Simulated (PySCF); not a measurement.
H2ISi, charge +1, singlet, geometry from GFN2-xTB (a state made from the parent by changing its charge) (core potentials on I); B3LYP/def2-SVP (PySCF).

The PySCF input:
```python
from pyscf import gto, scf, dft

mol = gto.Mole()
mol.atom = '''
    Si   -1.820006    0.046321   -0.023827
    I     0.575991   -0.014659    0.007541
    H    -2.491466    1.336256   -0.022969
    H    -2.555951   -1.207794   -0.043112
'''
mol.basis = 'def2-svp'
mol.ecp = {'I': 'def2-svp'}
mol.charge = 1
mol.spin = 0
mol.verbose = 4
mol.build()

mf = dft.RKS(mol)
mf.xc = 'b3lyp'
mf.kernel()
mf.analyze()
```

Problem. What does PySCF print? Leave out banner, timings and long lists.

Solution. 
```
PySCF version 2.14.0

[INPUT] verbose = 4
[INPUT] num. atoms = 4
[INPUT] num. electrons = 40
[INPUT] charge = 1
[INPUT] spin (= nelec alpha-beta = 2S) = 0
[INPUT] symmetry False subgroup None
[INPUT] Mole.unit = angstrom
[INPUT] Symbol           X                Y                Z      unit          X                Y                Z       unit  Magmom
[INPUT]  1 Si    -1.820006000000   0.046321000000  -0.023827000000 AA   -3.439312885065   0.087534003816  -0.045026504370 Bohr   0.0
[INPUT]  2 I      0.575991000000  -0.014659000000   0.007541000000 AA    1.088465240214  -0.027701495260   0.014250424705 Bohr   0.0
[INPUT]  3 H     -2.491466000000   1.336256000000  -0.022969000000 AA   -4.708188388666   2.525157872307  -0.043405119355 Bohr   0.0
[INPUT]  4 H     -2.555951000000  -1.207794000000  -0.043112000000 AA   -4.830047377808  -2.282399874893  -0.081469872682 Bohr   0.0

nuclear repulsion = 95.5594582097416
number of shells = 24
number of NR pGTOs = 111
number of NR cGTOs = 54
basis = def2-svp
ecp = {'I': 'def2-svp'}

******** <class 'pyscf.dft.rks.RKS'> ********
method = RKS
initial guess = minao
damping factor = 0
level_shift factor = 0
DIIS = <class 'pyscf.scf.diis.CDIIS'>
diis_start_cycle = 1
diis_space = 8
diis_damp = 0
SCF conv_tol = 1e-09
SCF conv_tol_grad = None
SCF max_cycles = 50
direct_scf = True
direct_scf_tol = 1e-13
XC library pyscf.dft.libxc version 7.1.2
    S. Lehtola, C. Steigemann, M. J. T. Oliveira, and M. A. L. Marques,  SoftwareX 7, 1–5 (2018)
XC functionals = b3lyp
    P. J. Stephens, F. J. Devlin, C. F. Chabalowski, and M. J. Frisch,  J. Phys. Chem. 98, 11623 (1994)
radial grids:
    Treutler-Ahlrichs [JCP 102, 346 (1995); DOI:10.1063/1.469408] (M4) radial grids

becke partition: Becke, JCP 88, 2547 (1988); DOI:10.1063/1.454033
pruning grids: <function nwchem_prune>
grids dens level: 3
symmetrized grids: False
atomic radii adjust function: <function treutler_atomic_radii_adjust>
small_rho_cutoff = 0
Set gradient conv threshold to 3.16228e-05
Initial guess from minao.
tot grids = 60760
init E= -557.282380831487
  HOMO = -0.690796257031266  LUMO = -0.60343486889587  gap/eV = 2.37722
cycle= 1 E= -586.217863035417  delta_E= -28.9  |g|= 3.04  |ddm|= 8.54
  HOMO = -0.317629096195631  LUMO = -0.278613978115812  gap/eV = 1.06166
cycle= 2 E= -581.704780444055  delta_E= 4.51  |g|= 3.56  |ddm|= 10.7
  HOMO = -0.359149791138748  LUMO = -0.219222578854665  gap/eV = 3.80761
cycle= 3 E= -587.431090014869  delta_E= -5.73  |g|=  1.1  |ddm|= 8.79
  HOMO = -0.447882379601989  LUMO = -0.389091475142671  gap/eV = 1.59978
cycle= 4 E= -587.82997299962  delta_E= -0.399  |g|= 0.793  |ddm|= 3.05
  HOMO = -0.488748602979494  LUMO = -0.344432897089639  gap/eV = 3.92703
cycle= 5 E= -588.101806997218  delta_E= -0.272  |g|= 0.171  |ddm|= 1.37
  HOMO = -0.500580420713029  LUMO = -0.358196690297646  gap/eV = 3.87446
cycle= 6 E= -588.112289793854  delta_E= -0.0105  |g|= 0.0518  |ddm|= 0.293
  HOMO = -0.493150674154043  LUMO = -0.350973649736247  gap/eV = 3.86883
cycle= 7 E= -588.113339208277  delta_E= -0.00105  |g|= 0.00606  |ddm|= 0.082
  HOMO = -0.494320867574401  LUMO = -0.351602308318569  gap/eV = 3.88357
cycle= 8 E= -588.113351449794  delta_E= -1.22e-05  |g|= 0.000697  |ddm|= 0.0105
  HOMO = -0.494334352110111  LUMO = -0.351646223764781  gap/eV = 3.88274
cycle= 9 E= -588.113351580771  delta_E= -1.31e-07  |g|= 0.000354  |ddm|= 0.00134
  HOMO = -0.494295976401029  LUMO = -0.351635647318076  gap/eV = 3.88199
cycle= 10 E= -588.113351628479  delta_E= -4.77e-08  |g|= 0.000111  |ddm|= 0.000474
  HOMO = -0.494282993264055  LUMO = -0.351643690116731  gap/eV = 3.88141
cycle= 11 E= -588.113351634402  delta_E= -5.92e-09  |g|= 3.57e-06  |ddm|= 0.000205
  HOMO = -0.494283410328828  LUMO = -0.351643044799729  gap/eV = 3.88144
cycle= 12 E= -588.113351634406  delta_E= -3.41e-12  |g|= 9.43e-07  |ddm|= 7.33e-06
  HOMO = -0.494283659210952  LUMO = -0.351642805038345  gap/eV = 3.88146
Extra cycle  E= -588.113351634406  delta_E= -2.27e-13  |g|= 1.79e-06  |ddm|= 4.5e-06
converged SCF energy = -588.113351634406
**** SCF Summaries ****
Total Energy =                        -588.113351634406058
Nuclear Repulsion Energy =              95.559458209741621
One-electron Energy =                -1100.345015041271154
Two-electron Energy =                  416.672205197123503
Two-electron Coulomb Energy =          460.375368505822621
DFT Exchange-Correlation Energy =      -43.703163308699118
HOMO-LUMO gap [eV] =                     3.881455345113324
**** MO energy ****
MO #1   energy= -66.4319419275751  occ= 2
MO #2   energy= -7.08469089475753  occ= 2
MO #3   energy= -5.59934052435563  occ= 2
MO #4   energy= -5.10981446036761  occ= 2
MO #5   energy= -5.10064398662502  occ= 2
MO #6   energy= -5.09492093763681  occ= 2
MO #7   energy= -3.96618991110302  occ= 2
MO #8   energy= -3.9593960941233   occ= 2
MO #9   energy= -3.95634968182732  occ= 2
MO #10  energy= -2.15863508308344  occ= 2
MO #11  energy= -2.15634333625458  occ= 2
MO #12  energy= -2.15163258295431  occ= 2
MO #13  energy= -2.14365206619005  occ= 2
MO #14  energy= -2.14315051322596  occ= 2
MO #15  energy= -0.943742112148819 occ= 2
MO #16  energy= -0.774330810045214 occ= 2
MO #17  energy= -0.627519243916913 occ= 2
MO #18  energy= -0.590302036116325 occ= 2
MO #19  energy= -0.513688917107182 occ= 2
MO #20  energy= -0.494283659210952 occ= 2
MO #21  energy= -0.351642805038345 occ= 0
MO #22  energy= -0.271717142558408 occ= 0
MO #23  energy= -0.182243259395562 occ= 0
MO #24  energy= -0.154937817143824 occ= 0
MO #25  energy= -0.0730696430249438 occ= 0
MO #26  energy= 0.0279520492729322 occ= 0
MO #27  energy= 0.0718612380417615 occ= 0
MO #28  energy= 0.0736431990503313 occ= 0

WARN: System has nonzero charge 1; the dipole moment is origin-dependent.
Location of origin: [0. 0. 0.]

Dipole moment(X, Y, Z, Debye): -5.56302,  0.14159, -0.07283
```
